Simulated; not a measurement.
Results of a calculation; reference values are marked as such.
Cm V, configuration [Rn] 5f6 (the NIST ground configuration). Level of theory: scalar-relativistic Kohn-Sham, r2SCAN, spin-polarised, spherical densities, finite nucleus; open shells are filled with parallel spins first (spin-orbit coupling, left out, can overturn this in heavy ions); meta-GGA in the generalised Kohn-Sham scheme; Fermi nuclear charge, rms radius 5.8153 fm (a radial shooting solver on a logarithmic mesh with Libxc functionals).

Radial electron density D(r) = 4 pi r^2 rho(r):

r (bohr),D(r) (e/bohr),spin D(r)
0.002589,79.12,-0.0000781
0.00348,101.4,-0.000104
0.004642,121.9,-0.000138
0.006241,136.8,-0.000198
0.008324,140.5,-0.000316
0.01119,132.9,-0.000580
0.01493,123.5,-0.00110
0.02007,129.5,-0.00205
0.02677,158.5,-0.00344
0.0357,188.2,-0.00516
0.048,182.0,-0.00499
0.06402,154.0,0.0132
0.08607,164.1,0.121
0.1148,185.4,0.460
0.1543,142.7,1.12
0.2058,116.9,1.64
0.2768,136.5,1.17
0.3691,94.37,0.0656
0.4923,50.10,0.689
0.6619,43.65,4.09
0.8828,29.29,6.33
1.187,16.63,5.06
1.583,9.581,2.32
2.128,3.226,0.531
2.839,0.4865,0.0598
3.817,0.02327,0.00298
5.09,0.0003208,0.0000667

D(r) has 4 maxima, at r = 0.00787, 0.0396, 0.112, 0.272 bohr, and minima at 0.0162, 0.0705, 0.196 bohr, inside which lie 1.83, 10.82, 30.22 electrons.

Timing: the calculation behind this took 0.39 s (wall time) on one thread (processor not recorded).
